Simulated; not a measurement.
The numbers below are computed, except where a source is named.
Correlation energies from several functionals, in hartree. Species: Ga13+ [Ar]; Sn2+ [Kr] 4d10 5s2; Se4+ [Ar] 3d10 4s2. Code: a radial shooting solver on a logarithmic mesh with Libxc functionals. Model: non-relativistic Kohn-Sham, PBE, spin-polarised, spherical densities, point nucleus. Every spin shell is full or empty, so the densities are truly spherical. Functionals are evaluated on that one density, not self-consistently.

functional,Ga13+,Sn2+,Se4+
PW92,-1.8210,-4.6736,-2.8619
VWN5,-1.8293,-4.6941,-2.8753
PZ,-1.8201,-4.6721,-2.8592
Wigner,-0.98035,-2.5802,-1.6153
PBE,-0.82755,-2.5972,-1.4946
P86,-1.0023,-2.9440,-1.7039
PW91,-0.93090,-2.8085,-1.6303
AM05,-1.6640,-4.3544,-2.6422
OP (B88),-0.87367,-2.4048,-1.4628
revTPSS,-0.84447,-2.6302,-1.5194
r2SCAN,-0.82528,-2.6105,-1.5162
B95,-1.0911,-3.1791,-1.8313
Tao-Mo,-0.77539,-2.5108,-1.4306

Time and hardware: 3 timed runs behind this needed 0.09 to 0.17 s of wall time each, on one thread (processor not recorded).
